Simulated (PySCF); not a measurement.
**How the electrostatic solvation energy scales with the dielectric constant**

System: HBF, charge +1, singlet, geometry from GFN2-xTB (a state made from the parent by changing its charge). Level: PBE/def2-SVP (PySCF). Sums are taken with unrounded values, so a last digit can differ.

IEF-PCM at a fixed geometry gives E(solvent) - E(gas) = -69.46 kcal/mol in dimethylsulfoxide (ε = 46.826). Other solvents: acetonitrile (ε = 35.688), methanol (ε = 32.613), dichloromethane (ε = 8.93).

### Question
Estimate the other solvents by scaling with f(ε) = 1 - 1/ε (Born, for a charge).

### Answer
f = 0.9786 for dimethylsulfoxide; each estimate is -69.46 × f(ε)/0.9786.
| solvent | f(ε) | estimate (kcal/mol) | IEF-PCM run (kcal/mol) |
|---|---|---|---|
| acetonitrile | 0.9720 | -68.98 | -68.98 |
| methanol | 0.9693 | -68.80 | -68.80 |
| dichloromethane | 0.8880 | -63.03 | -63.02 |
A sphere with this energy has the Born radius q²f/(2|ΔE|) = 2.34 Å. Cavity and dispersion terms are in neither column.
